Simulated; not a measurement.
The einsteinium ion Es89+, configuration [Ne]. Calculated with a radial shooting solver on a logarithmic mesh with Libxc functionals: Dirac Kohn-Sham, PBE, spin-unpolarised, spherical densities, finite nucleus; Fermi nuclear charge, rms radius 5.85 fm (estimated from 0.836 A^(1/3) + 0.57 fm).

Radial electron density D(r) = 4 pi r^2 rho(r):

r (bohr),D(r) (e/bohr)
0.000509,13.88
0.0005603,15.77
0.0006118,17.69
0.0006734,20.04
0.0007413,22.65
0.0008095,25.31
0.000891,28.51
0.0009808,32.06
0.001071,35.63
0.001179,39.90
0.001298,44.58
0.001417,49.23
0.00156,54.72
0.001703,60.13
0.001875,66.43
0.002064,73.14
0.002254,79.61
0.002481,86.97
0.002731,94.58
0.002982,101.7
0.003283,109.5
0.003613,117.2
0.003946,124.0
0.004343,131.1
0.004781,137.4
0.005221,142.5
0.005747,147.1
0.006326,150.4
0.006908,152.2
0.007604,152.7
0.00837,151.6
0.00914,149.4
0.01006,145.6
0.01099,141.3
0.01209,136.0
0.01331,130.7
0.01454,126.2
0.016,122.6
0.01761,120.7
0.01923,120.9
0.02117,123.4
0.0233,128.3
0.02545,134.3
0.02801,141.7
0.03083,148.7
0.03367,153.7
0.03706,156.1
0.0408,154.2
0.04455,148.0
0.04904,136.4
0.05398,120.3
0.05895,102.8
0.06489,82.33
0.07085,63.85
0.07799,45.56
0.08585,30.35
0.09375,19.60
0.1032,11.25
0.1136,5.906
0.124,3.006
0.1365,1.300
0.1503,0.5009
0.1641,0.1870
0.1807,0.05592

D(r) has 2 maxima, at r = 0.00748, 0.0374 bohr, and minima at 0.0182 bohr, inside which lie 2.21 electrons.

The calculation behind this took 0.04 s of wall time on one thread (processor not recorded).
